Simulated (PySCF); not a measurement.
Trends in electronic spectra. Level of theory: TDDFT CAM-B3LYP/def2-SVPD, vertical, gas phase, core orbitals frozen in the response (PySCF 2.14.0, density-fitted response routines). Geometries: PBE0-D3(BJ)/def2-SVP; one conformer of each isolated species. Triplets are in the Tamm–Dancoff approximation. 'Strongest' means the level of largest summed f among the lowest 10 singlets; it needn't be the same kind of state in each. Atoms past krypton carry core potentials; spin–orbit coupling is left out.

Problem. Rank by computed HOMO–LUMO gap, highest first.
A. `[BH2][GeH2][C]#C`
B. `F[P](F)(F)->[Ag][Cl]`
C. `P(=O)(OC)(OC)OC`
D. `NC1CCCC1`
E. `CCCCCCCO`
F. `C=C(CCl)[SiH2][GeH2][O][SiH3]`
G. `CC(C)[O][GeH2][NH2]`
H. `F[C@@H]1[C@@H](B(Cl)Cl)C12CC2`

Solution. C (11.09 eV), E (10.64 eV), G (10.01 eV), D (9.61 eV), H (9.31 eV), F (8.73 eV), B (7.89 eV), A (7.69 eV).

| SMILES | gap (eV) | first f ≥ 0.01 (nm) | α (au) | LUMO (eV) | HOMO (eV) | strongest (eV) | S1 mainly |
| --- | --- | --- | --- | --- | --- | --- | --- |
| COP(=O)(OC)OC | 11.09 | 153 | 73.2 | 1.11 | -9.98 | 8.13 | H→L (78%) |
| CCCCCCCO | 10.64 | 150 | 92.5 | 1.32 | -9.33 | 8.93 | H→L (82%) |
| CC(C)[O][GeH2][NH2] | 10.01 | 185 | 80.7 | 1.06 | -8.95 | 8.12 | H→L (54%) |
| NC1CCCC1 | 9.61 | 195 | 66.8 | 1.39 | -8.22 | 8.83 | H→L (57%) |
| F[C@@H]1[C@@H](B(Cl)Cl)C12CC2 | 9.31 | 192 | 95.9 | -0.34 | -9.65 | 6.45 | H→L (53%) |
| C=C(CCl)[SiH2][GeH2][O][SiH3] | 8.73 | 211 | 137.1 | -0.01 | -8.74 | 6.18 | H→L (52%) |
| F[P](F)(F)->[Ag][Cl] | 7.89 | 224 | 67.1 | -1.21 | -9.09 | 6.78 | H-1/H→L (≥61%) |
| [BH2][GeH2][C]#C | 7.69 | 178 | 68.3 | -1.44 | -9.13 | 6.98 | H→L (72%) |

H and L stand for HOMO and LUMO. A slash joins orbitals within 0.01 eV of each other, whose weights are summed (≥ marks a lower bound).

- `COP(=O)(OC)OC`: Löwdin shares by element: HOMO (one of a set within 0.03 eV) oxygen 83% or more, phosphorus 5%; LUMO carbon 38%, phosphorus 10% (atoms not listed hold the other 52%).
- `CCCCCCCO`: Löwdin shares by element: HOMO oxygen 56%, carbon 25% or more, hydrogen 7% or more; LUMO hydrogen 29% or more, oxygen 24%, carbon 12% or more (atoms not listed hold the other 34%).
- `CC(C)[O][GeH2][NH2]`: Löwdin shares by element: HOMO oxygen 39%, nitrogen 25%, carbon 7% or more, germanium 7% (atoms not listed hold the other 22%); LUMO germanium 43%, hydrogen 21% or more, nitrogen 10% (atoms not listed hold the other 26%).
- `NC1CCCC1`: Löwdin shares by element: HOMO nitrogen 57%, carbon 21% or more, hydrogen 6% or more (atoms not listed hold the other 16%); LUMO carbon 29% or more, hydrogen 8% or more (atoms not listed hold the other 63%).
- `F[C@@H]1[C@@H](B(Cl)Cl)C12CC2`: Löwdin shares by element: HOMO carbon 50% or more, fluorine 13% (atoms not listed hold the other 36%); LUMO boron 42%, chlorine 34%, carbon 9% or more.
- `C=C(CCl)[SiH2][GeH2][O][SiH3]`: Löwdin shares by element: HOMO germanium 18%, silicon 17% or more, oxygen 14%, carbon 12% or more (atoms not listed hold the other 39%); LUMO carbon 51% or more, germanium 7%, silicon 7% or more (atoms not listed hold the other 34%).
- `F[P](F)(F)->[Ag][Cl]`: for S1 the Löwdin share of silver is 9% in HOMO and 36% in LUMO.
- `[BH2][GeH2][C]#C`: Löwdin shares by element: HOMO carbon 60%, boron 14%, germanium 13%; LUMO boron 56%, hydrogen 19% or more, germanium 17%.

Cost: 8 timed runs behind this (TDDFT CAM-B3LYP/def2-SVPD; inputs of 6 to 24 atoms) took 76 s to 14 min of wall time each (median 5.1 min), on one thread of Arm Neoverse N1 or Intel Xeon Platinum 8375C (where recorded). Some hosts were shared with other jobs, which can slow a run.
